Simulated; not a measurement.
Geometry optimisation, DFT PBEsol, scalar-relativistic, plane waves, PAW.

Input:

```yaml
crystal:
  lattice:
    - [0.0, 5.43, 5.43]
    - [5.43, 0.0, 5.43]
    - [5.43, 5.43, 0.0]
  atoms:
    - { symbol: Si, position: [0.0, 0.0, 0.0] }
    - { symbol: Si, position: [0.125, 0.125, 0.125] }
    - { symbol: Si, position: [0.0, 0.0, 0.5] }
    - { symbol: Si, position: [0.125, 0.125, 0.625] }
    - { symbol: Si, position: [0.0, 0.5, 0.0] }
    - { symbol: Si, position: [0.125, 0.625, 0.125] }
    - { symbol: Si, position: [0.0, 0.5, 0.5] }
    - { symbol: Si, position: [0.125, 0.625, 0.625] }
    - { symbol: Si, position: [0.5, 0.0, 0.0] }
    - { symbol: Si, position: [0.625, 0.125, 0.125] }
    - { symbol: Si, position: [0.5, 0.0, 0.5] }
    - { symbol: Si, position: [0.625, 0.125, 0.625] }
    - { symbol: Si, position: [0.5, 0.5, 0.0] }
    - { symbol: Si, position: [0.625, 0.625, 0.125] }
    - { symbol: Si, position: [0.5, 0.5, 0.5] }
    - { symbol: Si, position: [0.625, 0.625, 0.625] }
    - { symbol: F, position: [0.3832947, 0.87198557, 0.87924654] }
total_charge: -1
basis:
  ecutwfc: 420.0
kpoints:
  mp_grid: { grid: [2, 2, 2] }
hamiltonian:
  xc: pbesol
  pseudopotentials: { kind: paw, paw: { folder: soft_1 } }
scf:
  occupations: { method: fermi_dirac, width: 0.02 }
  lower_state_search: "off"
relax:
  f_tol: 0.03
  max_steps: 60
  adjacent_minimum: "off"
```

Command:

```bash
$ dft run input.yaml --threads 1 --pin off --max-ram 3072MiB --backend cpu --events-out ev --progress --plain --runs-dir out
```

Task: Where does it end, and by what steps?

Result: It converged. Limits of this set-up: PAW files made for another functional, charged cell in a uniform background, uncorrected. After 3 steps the energy has fallen by 0.025 eV; F17 moved furthest, 0.07 Å.

```tsv
step	energy less start (eV)	largest force component (eV/Å)	accepted
0	0.0000	0.218	yes
1	-0.0217	0.074	yes
2	-0.0239	0.035	yes
3	-0.0247	0.003	yes
```

```xyz
17
Lattice="0.0000 5.4300 5.4300 5.4300 0.0000 5.4300 5.4300 5.4300 0.0000" Properties=species:S:1:pos:R:3
Si 0.003 0.001 -0.001
Si 1.367 1.361 1.359
Si 2.727 2.708 0.014
Si 4.073 4.068 1.359
Si 2.728 0.016 2.705
Si 4.073 1.362 4.066
Si 5.419 2.708 2.705
Si 6.788 4.077 4.075
Si 0.001 2.719 2.717
Si 1.357 4.074 4.073
Si 2.713 5.432 2.719
Si 4.072 6.791 4.084
Si 2.714 2.720 5.430
Si 4.073 4.086 6.789
Si 5.418 5.447 5.444
Si 6.779 6.792 6.790
F 9.503 6.794 6.790
```

The run took 32 s on 1 thread of Arm Neoverse V1, with other jobs on the host, peak memory 0.52 GiB.
